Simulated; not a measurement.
# Abstraction of F: C2H7FSi + CHBr2 → C2H7Si + CHBr2F

Species: C2H7FSi `CC[SiH2]F`, singlet; CHBr2 `Br[CH]Br`, doublet; C2H7Si `CC[SiH2]`, doublet; CHBr2F (dibromofluoromethane) `FC(Br)Br`, singlet. A radical takes F: the energy is the difference in strength between the Si–F bond broken and the C–F bond made.

Shapes, held fixed at every level: PBE0-D4/def2-TZVP. Flexible molecules stand in one conformer, not always the lowest. Programs: an electronic-structure code. The zero-point and thermal change to 298 K, harmonic and unscaled (PBE0-D4/def2-TZVP), is +1.9 kJ/mol.

```tsv
level	kind	ΔH(298 K) (kJ/mol)
HF/def2-SVP	Hartree–Fock	+202.7
HF/def2-TZVPP	Hartree–Fock	+222.7
SPW92/def2-TZVPP	LDA	+164.2
r2SCAN-D4/def2-TZVPP	meta-GGA	+191.0
BHLYP-D4/def2-TZVPP	global hybrid	+208.6
wB97M-V/def2-TZVPP	range-separated hybrid	+195.2
B2PLYP/def2-TZVPP	double hybrid	+199.9
MP2/def2-TZVPP	perturbation theory	+192.5
```

MP2/def2-TZVPP gives ΔH(298 K) = +192.5 kJ/mol; the levels span +164.2 to +222.7. The median of the levels is +197.5. No measured value is set beside it here. Open shells run unrestricted unless RO is named. Relativity is left out for Br unless named. Correlated rows may include outer-core shells of Br, which these sets cover unevenly.

Cost: 32 timed runs behind this (inputs of 4 to 11 atoms) took 0.8 s to 1.7 min of wall time each (median 6.5 s), on 2 to 4 threads of AMD EPYC 7R13 or Arm Neoverse V1 (where recorded), plus one NVIDIA H100 GPU for 2 of the runs. Some hosts and some GPUs were shared, and the program was a development build.
